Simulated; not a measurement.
Consider the ligand exchange at a B–N bond: `BNC(=O)S` + `N=C(O)[SiH3]` → `B/N=C(/O)[SiH3]` + `NC(=O)S`.

Program: an electronic-structure code. Geometries: PBE0-D4/def2-TZVP. ΔE: electronic, gas phase. CCSD(T)/CBS adds triple-zeta CCSD(T) − MP2 to the extrapolated MP2 energy (def2 sets, frozen cores). Functionals use def2-TZVPP. One conformer a species, not always the lowest.

```csv
level,ΔE (kJ/mol),difference from CCSD(T)/CBS
BLYP-D4,3.0,-16.7
r2SCAN-D4,7.5,-12.2
r2SCANh-D4,8.9,-10.8
BHLYP-D4,13.5,-6.2
B2PLYP,12.8,-6.9
revPBE,3.0,-16.7
PBE0,7.9,-11.8
CCSD(T)/def2-SVP,22.1,2.4
MP2/def2-TZVPP,19.5,-0.2
MP2/CBS(def2),16.9,-2.8
CCSD(T)/CBS,19.7,0
```

Largest T1 diagnostic among the species: 0.016.

Leaving LDA and LC-ωPBE aside and taking each functional with its dispersion term where it has one, the values, not all of them listed here, spread over 14.7 kJ/mol, from PBE-D4 to ωB97X-V. LDA lies −5.1 kJ/mol from PBE without D4. From BLYP to BHLYP (50 % exact exchange), in def2-TZVPP and without D4, ΔE moves by +11.4 kJ/mol.

CCSD(T)/CBS has its own doubt, a few kJ/mol and more with outer-core shells, so smaller differences from it don't rank the levels.

Wall times of runs on species here (7 to 11 atoms): BLYP-D4/def2-TZVPP single point (4 runs), 1.2 to 1.8 s each; PBE0-D4/def2-TZVP vibrational analysis (4 runs), 62 s to 2.2 min each. They ran on 2 to 4 threads of various Arm Neoverse and Intel Xeon processors. The hosts were shared with other jobs. The program was a development build.
